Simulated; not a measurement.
Reactions of AlGeH6NSi (`[SiH3][Al]1[NH][GeH2]1`).

Isolated molecules relaxed with PBE0-D4/def2-TZVP; ΔE leaves out vibrations. CCSD(T)/CBS adds triple-zeta CCSD(T) − MP2 to the extrapolated MP2 energy (def2 sets, frozen cores). This one scheme is used for every species, atoms too. For atomizations the MP2-based limit and the directly extrapolated one differ by several kJ/mol either way, and by 10 to 25 for some Ge, Se and Sn compounds, so smaller differences from it don't rank the levels. DFT in def2-TZVPP. No spin–orbit coupling; open shells (•) take unrestricted orbitals. Spin–orbit coupling would lower the free atoms: a little for Al, Si; clearly for Ge. Elements past krypton have def2 core potentials. Bonds to Cd, Ge, Sc are less sure, by a few kJ/mol each and by 10 to 20 or more in all where they break to atoms, as the def2 sets lack core-valence functions. Scalar relativity is left out up to krypton. One conformer a species, not always the lowest.

```json
{"reaction": "`[SiH3][Al]1[NH][GeH2]1` + `N[SiH](N)N` → `N[SiH](N)N[SiH3]` + `[NH]1[AlH][GeH2]1`", "CCSD(T)/CBS(def2) (kcal/mol)": "?"}
{"reaction": "`[SiH3][Al]1[NH][GeH2]1` + H₂ → `[NH]1[AlH][GeH2]1` + SiH₄", "CCSD(T)/CBS(def2) (kcal/mol)": "?"}
{"reaction": "`[SiH3][Al]1[NH][GeH2]1` + `CNB[SiH3]` → `CN([SiH3])B[SiH3]` + `[NH]1[AlH][GeH2]1`", "CCSD(T)/CBS(def2) (kcal/mol)": "-2.9"}
{"reaction": "`[SiH3][Al]1[NH][GeH2]1` → `[NH]1[AlH][GeH2]1` + `[SiH2]`", "CCSD(T)/CBS(def2) (kcal/mol)": "60.4"}
{"reaction": "`[SiH3][Al]1[NH][GeH2]1` + `[CH3][Sc]([NH2])[OH]` → `[CH3][Sc]([NH2])[O][SiH3]` + `[NH]1[AlH][GeH2]1`", "CCSD(T)/CBS(def2) (kcal/mol)": "-23.1"}
{"reaction": "`[SiH3][Al]1[NH][GeH2]1` + `O[Si]S` → `[SiH3]O[Si]S` + `[NH]1[AlH][GeH2]1`", "CCSD(T)/CBS(def2) (kcal/mol)": "-20.0"}
{"reaction": "`[SiH3][Al]1[NH][GeH2]1` → Al• + Ge• + 6 H• + N• + Si•", "CCSD(T)/CBS(def2) (kcal/mol)": "674.2"}
{"reaction": "`[SiH3][Al]1[NH][GeH2]1` + `[NH2][Cd][OH]` → `[NH2][Cd][O][SiH3]` + `[NH]1[AlH][GeH2]1`", "CCSD(T)/CBS(def2) (kcal/mol)": "-21.9"}
```

**Question.** Fill in the missing values. (An estimate is asked.)

**Answer.** Computed: `[SiH3][Al]1[NH][GeH2]1` + `N[SiH](N)N` → `N[SiH](N)N[SiH3]` + `[NH]1[AlH][GeH2]1`: -9.2 kcal/mol; `[SiH3][Al]1[NH][GeH2]1` + H₂ → `[NH]1[AlH][GeH2]1` + SiH₄: -0.8 kcal/mol.

Largest T1 diagnostic: 0.018, for Al•.

Wall-clock times of runs on species here (2 to 15 atoms): PBE0-D4/def2-TZVPP single point (15 runs), 0.05 to 5 s each on 2 to 4 threads, plus one NVIDIA H100 GPU for one of the runs; PBE0-D4/def2-TZVP relaxation (15 runs), 0.15 s to 1.9 min each on 2 to 4 threads, plus one NVIDIA H100 GPU for one of the runs; CCSD(T)/def2-TZVPP single point (15 runs), 0.1 s to 17 min each on 2 to 4 threads, plus one NVIDIA H100 GPU for 3 of the runs; PBE0-D4/def2-TZVP vibrational analysis (13 runs), 0.15 s to 3.5 min each on 2 to 4 threads, plus one NVIDIA H100 GPU for one of the runs. They ran on various AMD EPYC, Arm Neoverse and Intel Xeon processors (where recorded). Some hosts and some GPUs were shared, so the times are rough. The program was a development build.
